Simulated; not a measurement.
Correlation energies from several functionals, in hartree. Species: Be [He] 2s2; Ga3+ [Ar] 3d10; Tl2+ [Xe] 4f14 5d10 6s1; Br2+ [Ar] 3d10 4s2 4p3; Hs2+ [Rn] 5f14 6d5 7s1. Calculated with a radial shooting solver on a logarithmic mesh with Libxc functionals: non-relativistic Kohn-Sham, exchange-only PBE, spin-polarised, spherical densities, point nucleus. Every spin shell is full or empty, so the densities are truly spherical. Functionals are evaluated on that one density, not self-consistently.

| functional | Be | Ga3+ | Tl2+ | Br2+ | Hs2+ |
|---|---|---|---|---|---|
| PW92 | -0.22366 | -2.6234 | -8.3440 | -3.0362 | -11.557 |
| PZ | -0.22338 | -2.6193 | -8.3505 | -3.0303 | -11.567 |
| PBE | -0.084388 | -1.3844 | -4.9132 | -1.6075 | -6.9894 |
| PBEsol | -0.10348 | -1.5818 | -5.4951 | -1.8411 | -7.7690 |
| LYP | -0.094955 | -1.3896 | -4.3353 | -1.6033 | -5.8870 |
| P86 | -0.092487 | -1.5669 | -5.5140 | -1.8295 | -7.8080 |
| PW91 | -0.093164 | -1.5052 | -5.2711 | -1.7493 | -7.4735 |
| AM05 | -0.19573 | -2.4210 | -7.8678 | -2.8067 | -10.968 |
| OP (B88) | -0.099192 | -1.3557 | -4.2569 | -1.5423 | -5.8054 |
| TPSS | -0.086032 | -1.3874 | -4.9097 | -1.6107 | -6.9787 |
| SCAN | -0.083062 | -1.3832 | -4.9378 | -1.6138 | -7.0453 |
| r2SCAN | -0.083241 | -1.3910 | -4.9518 | -1.6267 | -7.0448 |
| B95 | -0.092008 | -1.6694 | -6.1031 | -1.9419 | -8.7513 |
| Tao-Mo | -0.063615 | -1.3219 | -4.8048 | -1.5361 | -6.8652 |

Run times: 5 timed runs behind this needed 0.12 to 0.48 s of wall time each (median 0.27 s), on one thread (processor not recorded).
